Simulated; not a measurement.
Values are calculated unless marked as measured or tabulated.
Ionisation ladder of titanium, from Ti to Ti4+. Each ion is in the ground configuration listed by NIST, and IE = E(next ion) - E(this ion). Level of theory: scalar-relativistic Kohn-Sham, PBE, spin-unpolarised, spherical densities, finite nucleus; Fermi nuclear charge, rms radius 3.5921 fm (a radial shooting solver on a logarithmic mesh with Libxc functionals).

species  configuration  E (hartree)  IE, Delta-SCF (eV)  -e(HOMO) (eV)  HOMO  <r> HOMO (bohr)  IE, NIST (eV)  kind  error (eV)
Ti        [Ar] 3d2 4s2   -853.56264               7.347          4.259    3d             1.62          6.828  exp.      +0.519
Ti+       [Ar] 3d2 4s1   -853.29264              13.572         10.351    4s             3.19         13.576  exp.      -0.004
Ti2+          [Ar] 3d2   -852.79388              26.948         19.680    3d             1.43         27.492  exp.      -0.544
Ti3+          [Ar] 3d1   -851.80357              43.285         34.691    3d             1.26         43.267  exp.      +0.018
Ti4+              [Ar]   -850.21287              99.762         89.413    3p             1.03          99.30  exp.      +0.463

Reference values: NIST Atomic Spectra Database (exp. = measured, semi-emp. = semi-empirical, theory = theoretical value adopted there). The ionisation energy per charge of the ion left behind rises most, in proportion, at Ti4+ ([Ar]), from 10.821 to 19.952 eV. Against the entries that are not theoretical the mean signed error is +1.2 % and the largest +7.6 %. Spin polarisation and multiplet splitting are left out, so open shells lie too high by an amount that depends on their filling.

Beside tabulated values, note that spin-unpolarised runs miss the spin-polarisation part of the exchange energy of open shells.

Time and hardware: 6 timed runs behind this took 0.05 to 3.4 s of wall time each (median 0.07 s), on one thread (processor not recorded).
